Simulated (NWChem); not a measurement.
System: C4H5NO; SMILES O=CC1=NCC1

NWChem input:

```
start job
memory heap 200 mb stack 900 mb global 1100 mb
geometry units angstroms noautoz
  O      0.323310    -2.325499     0.000000
  C     -0.515084    -1.461463     0.000000
  C     -0.188219    -0.018621     0.000000
  N     -1.041648     0.947502     0.000000
  C      0.065874     1.926504     0.000000
  C      1.088970     0.763676     0.000000
  H     -1.612809    -1.676583     0.000000
  H      0.053907     2.569720    -0.894310
  H      0.053907     2.569720     0.894310
  H      1.717952     0.658540    -0.896532
  H      1.717952     0.658540     0.896532
end
basis spherical
  * library def2-svp
end
dft
  xc b3lyp
  iterations 150
  vectors input atomic output neutral.movecs
end
task dft energy
charge 1
dft
  odft
  mult 2
  vectors input atomic output cation.movecs
end
task dft energy
```

Parts of the log:

```
             Northwest Computational Chemistry Package (NWChem) 7.3.0
             --------------------------------------------------------

 CS  symmetry detected

                             Geometry "geometry" -> ""
                             -------------------------

 Output coordinates in angstroms (scale by  1.889725989 to convert to a.u.)

  No.       Tag          Charge          X              Y              Z
 ---- ---------------- ---------- -------------- -------------- --------------
    1 O                    8.0000     0.32327306    -2.32727850     0.00000000
    2 C                    6.0000    -0.51455940    -1.46269798     0.00000000
    3 C                    6.0000    -0.18675706    -0.02006865     0.00000000
    4 N                    7.0000    -1.03955819     0.94660862     0.00000000
    5 C                    6.0000     0.06859964     1.92489086     0.00000000
    6 C                    6.0000     1.09093993     0.76139840     0.00000000
    7 H                    1.0000    -1.61242393    -1.67710474     0.00000000
    8 H                    1.0000     0.05705054     2.56811450    -0.89431000
    9 H                    1.0000     0.05705054     2.56811450     0.89431000
   10 H                    1.0000     1.71985349     0.65585377    -0.89653200
   11 H                    1.0000     1.71985349     0.65585377     0.89653200

 Effective nuclear repulsion energy (a.u.)     213.1565813884

      Symmetry information
      --------------------

 Group name             Cs
 Group number              2
 Group order               2
 No. of unique centers     9

                                 NWChem DFT Module
                                 -----------------

 Summary of "ao basis" -> "ao basis" (spherical)
 ------------------------------------------------------------------------------
       Tag                 Description            Shells   Functions and Types
 ---------------- ------------------------------  ------  ---------------------
 O                          def2-svp                 6       14   3s2p1d
 C                          def2-svp                 6       14   3s2p1d
 N                          def2-svp                 6       14   3s2p1d
 H                          def2-svp                 3        5   2s1p

      Symmetry analysis of basis
      --------------------------

        a'         74
        a"         35

            General Information
            -------------------
          SCF calculation type: DFT
          Wavefunction type:  closed shell.
          No. of atoms     :    11
          No. of electrons :    44
           Alpha electrons :    22
            Beta electrons :    22
          Charge           :     0
          Spin multiplicity:     1
          Use of symmetry is: on ; symmetry adaption is: on
          Maximum number of iterations: 150
          AO basis - number of functions:   109
                     number of shells:    51
          Convergence on energy requested:  1.00D-06
          Convergence on density requested:  1.00D-05
          Convergence on gradient requested:  5.00D-04

              XC Information
              --------------
                         B3LYP Method XC Potential
                     Hartree-Fock (Exact) Exchange  0.200
                        Slater Exchange Functional  0.800 local
                    Becke 1988 Exchange Functional  0.720 non-local
              Lee-Yang-Parr Correlation Functional  0.810
                  VWN I RPA Correlation Functional  0.190 local

             Grid Information
             ----------------
          Grid used for XC integration:  medium
          Radial quadrature: Mura-Knowles
          Angular quadrature: Lebedev.
          Tag              B.-S. Rad. Rad. Pts. Rad. Cut. Ang. Pts.
          ---              ---------- --------- --------- ---------
          O                   0.60       49          12.0       434
          C                   0.70       49          11.0       434
          N                   0.65       49           8.0       434
          H                   0.35       45          12.0       434
          Grid pruning is: on
          Number of quadrature shells:   429
          Spatial weights used:  Erf1

      Superposition of Atomic Density Guess
      -------------------------------------

 Sum of atomic energies:        -281.93097262

      Non-variational initial energy
      ------------------------------

 Total energy =    -285.550077
 1-e energy   =    -803.831182
 2-e energy   =     305.124523
 HOMO         =      -0.297968
 LUMO         =      -0.101902

      Symmetry analysis of molecular orbitals - initial
      -------------------------------------------------

  Numbering of irreducible representations:

     1 a'          2 a"

  Orbital symmetries:

     1 a'          2 a'          3 a'          4 a'          5 a'
     6 a'          7 a'          8 a'          9 a'         10 a'
    11 a'         12 a'         13 a"         14 a'         15 a'
    16 a"         17 a'         18 a"         19 a'         20 a"
    21 a'         22 a'         23 a"         24 a"         25 a'
    26 a'         27 a'         28 a"         29 a'         30 a'
    31 a"         32 a'

   convergence    iter        energy       DeltaE   RMS-Dens  Diis-err
 ---------------- ----- ----------------- --------- --------- ---------
 d= 0,ls=0.0,diis     1   -284.9887666559 -4.98D+02  2.02D-02  1.08D+00
 d= 0,ls=0.0,diis     2   -284.6769512167  3.12D-01  1.41D-02  4.39D+00
 d= 0,ls=0.0,diis     3   -285.1230186931 -4.46D-01  2.50D-03  4.35D-02
 d= 0,ls=0.0,diis     4   -285.1237768879 -7.58D-04  1.43D-03  3.34D-02
 d= 0,ls=0.0,diis     5   -285.1270143363 -3.24D-03  4.26D-04  4.39D-03
  Resetting Diis
 d= 0,ls=0.0,diis     6   -285.1275041738 -4.90D-04  8.00D-05  1.01D-04
 d= 0,ls=0.0,diis     7   -285.1275158282 -1.17D-05  4.72D-05  8.67D-06
 d= 0,ls=0.0,diis     8   -285.1275146551  1.17D-06  2.84D-05  1.82D-05
 d= 0,ls=0.0,diis     9   -285.1275168420 -2.19D-06  5.17D-06  8.11D-07
 d= 0,ls=0.0,diis    10   -285.1275169231 -8.11D-08  8.20D-07  6.51D-09

         Total DFT energy =     -285.127516923115
      One electron energy =     -807.824197864727
           Coulomb energy =      348.535168543207
    Exchange-Corr. energy =      -38.995068989946
 Nuclear repulsion energy =      213.156581388350

 Numeric. integr. density =       43.999976641396

                  Occupations of the irreducible representations
                  ----------------------------------------------

                     irrep           alpha         beta
                     --------     --------     --------
                     a'               18.0         18.0
                     a"                4.0          4.0

                       DFT Final Molecular Orbital Analysis
                       ------------------------------------

 Vector   20  Occ=2.000000D+00  E=-3.167447D-01  Symmetry=a"
              MO Center= -3.3D-01,  4.4D-01, -3.8D-15, r^2= 3.0D+00
   Bfn.  Coefficient  Atom+Function         Bfn.  Coefficient  Atom+Function
  ----- ------------  ---------------      ----- ------------  ---------------
    48      0.385919   4 N  pz               34     -0.345892   3 C  pz
    37     -0.261048   3 C  pz               51     -0.253788   4 N  pz
     6      0.231491   1 O  pz                9      0.162897   1 O  pz
    90     -0.155889   8 H  s                95      0.155889   9 H  s
    62      0.152831   5 C  pz               91     -0.101318   8 H  s

 Vector   21  Occ=2.000000D+00  E=-2.887448D-01  Symmetry=a'
              MO Center= -6.0D-01,  5.1D-01,  1.8D-15, r^2= 3.0D+00
   Bfn.  Coefficient  Atom+Function         Bfn.  Coefficient  Atom+Function
  ----- ------------  ---------------      ----- ------------  ---------------
    46      0.468464   4 N  px               49     -0.303602   4 N  px
    45      0.252600   4 N  s                60      0.217943   5 C  px
    73      0.214933   6 C  s                74     -0.207876   6 C  px
    17     -0.188130   2 C  s                 4     -0.173038   1 O  px
    32      0.165835   3 C  px                5     -0.162558   1 O  py

 Vector   22  Occ=2.000000D+00  E=-2.680240D-01  Symmetry=a'
              MO Center= -1.9D-01, -1.3D+00,  1.6D-17, r^2= 3.1D+00
   Bfn.  Coefficient  Atom+Function         Bfn.  Coefficient  Atom+Function
  ----- ------------  ---------------      ----- ------------  ---------------
     4      0.354385   1 O  px                5      0.353943   1 O  py
     8      0.261793   1 O  py                7      0.246823   1 O  px
    31     -0.245031   3 C  s                85      0.237732   7 H  s
    86      0.216348   7 H  s                33      0.198378   3 C  py
    46      0.185218   4 N  px               45      0.172198   4 N  s

 Vector   23  Occ=0.000000D+00  E=-8.621791D-02  Symmetry=a"
              MO Center= -3.8D-01, -6.2D-01, -8.6D-17, r^2= 3.2D+00
   Bfn.  Coefficient  Atom+Function         Bfn.  Coefficient  Atom+Function
  ----- ------------  ---------------      ----- ------------  ---------------
    48     -0.366205   4 N  pz                6      0.355340   1 O  pz
    51      0.351254   4 N  pz               20     -0.346547   2 C  pz
     9      0.340160   1 O  pz               23     -0.311552   2 C  pz
    34     -0.246850   3 C  pz               37     -0.244095   3 C  pz
    91      0.130725   8 H  s                96     -0.130725   9 H  s

 Vector   24  Occ=0.000000D+00  E= 4.120636D-02  Symmetry=a"
              MO Center= -2.6D-02, -3.3D-01, -8.8D-15, r^2= 3.6D+00
   Bfn.  Coefficient  Atom+Function         Bfn.  Coefficient  Atom+Function
  ----- ------------  ---------------      ----- ------------  ---------------
   101     -0.551038  10 H  s               106      0.551038  11 H  s
    23      0.505546   2 C  pz               37     -0.479685   3 C  pz
    34     -0.415172   3 C  pz               20      0.376950   2 C  pz
    79     -0.374160   6 C  pz               51      0.364917   4 N  pz
     9     -0.287940   1 O  pz               48     -0.274816   4 N  pz

 Vector   25  Occ=0.000000D+00  E= 5.658641D-02  Symmetry=a'
              MO Center=  9.7D-01,  1.6D+00, -9.7D-15, r^2= 5.7D+00
   Bfn.  Coefficient  Atom+Function         Bfn.  Coefficient  Atom+Function
  ----- ------------  ---------------      ----- ------------  ---------------
    73      1.844730   6 C  s                59      1.338469   5 C  s
   101     -0.999304  10 H  s               106     -0.999304  11 H  s
    91     -0.978403   8 H  s                96     -0.978403   9 H  s
    31     -0.852464   3 C  s                64      0.486112   5 C  py
    78     -0.279274   6 C  py               77      0.247932   6 C  px

     Multipole analysis of the density
     ---------------------------------

     L   x y z        total         alpha         beta         nuclear
     -   - - -        -----         -----         ----         -------
     0   0 0 0     -0.000000    -22.000000    -22.000000     44.000000

     1   1 0 0      0.349855      0.174928      0.174928      0.000000
     1   0 1 0      0.836691      0.418345      0.418345      0.000000
     1   0 0 1     -0.000000     -0.000000     -0.000000      0.000000

     2   2 0 0    -27.382448    -59.918754    -59.918754     92.455060
     2   1 1 0      3.723671     -2.888567     -2.888567      9.500805
     2   1 0 1      0.000000      0.000000      0.000000      0.000000
     2   0 2 0    -28.546207   -201.780035   -201.780035    375.013864
     2   0 1 1     -0.000000     -0.000000     -0.000000      0.000000
     2   0 0 2    -24.661760    -18.057296    -18.057296     11.452832

                                 NWChem DFT Module
                                 -----------------

      Symmetry analysis of basis
      --------------------------

        a'         74
        a"         35

            General Information
            -------------------
          SCF calculation type: DFT
          Wavefunction type:  spin polarized.
          No. of atoms     :    11
          No. of electrons :    43
           Alpha electrons :    22
            Beta electrons :    21
          Charge           :     1
          Spin multiplicity:     2
          Use of symmetry is: on ; symmetry adaption is: on
          Maximum number of iterations: 150
          AO basis - number of functions:   109
                     number of shells:    51
          Convergence on energy requested:  1.00D-06
          Convergence on density requested:  1.00D-05
          Convergence on gradient requested:  5.00D-04

              XC Information
              --------------
                         B3LYP Method XC Potential
                     Hartree-Fock (Exact) Exchange  0.200
                        Slater Exchange Functional  0.800 local
                    Becke 1988 Exchange Functional  0.720 non-local
              Lee-Yang-Parr Correlation Functional  0.810
                  VWN I RPA Correlation Functional  0.190 local

             Grid Information
             ----------------
          Grid used for XC integration:  medium
          Radial quadrature: Mura-Knowles
          Angular quadrature: Lebedev.
          Tag              B.-S. Rad. Rad. Pts. Rad. Cut. Ang. Pts.
          ---              ---------- --------- --------- ---------
          O                   0.60       49          12.0       434
          C                   0.70       49          11.0       434
          N                   0.65       49           8.0       434
          H                   0.35       45          12.0       434
          Grid pruning is: on
          Number of quadrature shells:   429
          Spatial weights used:  Erf1

      Superposition of Atomic Density Guess
      -------------------------------------

 Sum of atomic energies:        -281.93097262

 Renormalizing density from      44.00 to     43

      Non-variational initial energy
      ------------------------------

 Total energy =    -280.992878
 1-e energy   =    -785.562291
 2-e energy   =     291.412832
 HOMO         =      -0.596694
 LUMO         =      -0.399484

   Symmetry analysis of molecular orbitals - initial alpha
   -------------------------------------------------------

  Numbering of irreducible representations:

     1 a'          2 a"

  Orbital symmetries:

     1 a'          2 a'          3 a'          4 a'          5 a'
     6 a'          7 a'          8 a'          9 a'         10 a'
    11 a'         12 a'         13 a'         14 a"         15 a'
    16 a"         17 a'         18 a'         19 a"         20 a"
    21 a'         22 a'         23 a"         24 a"         25 a'
    26 a'         27 a'         28 a"         29 a'         30 a'
    31 a'         32 a"

   Symmetry analysis of molecular orbitals - initial beta
   ------------------------------------------------------

  Numbering of irreducible representations:

     1 a'          2 a"

  Orbital symmetries:

     1 a'          2 a'          3 a'          4 a'          5 a'
     6 a'          7 a'          8 a'          9 a'         10 a'
    11 a'         12 a'         13 a'         14 a"         15 a'
    16 a"         17 a'         18 a'         19 a"         20 a"
    21 a'         22 a'         23 a"         24 a"         25 a'
    26 a'         27 a'         28 a"         29 a'         30 a'
    31 a'         32 a"

[...]
```

Level: B3LYP/def2-SVP, vertical spin-unrestricted ions. Coordinates come from a PBE0/def2-SVP optimisation.
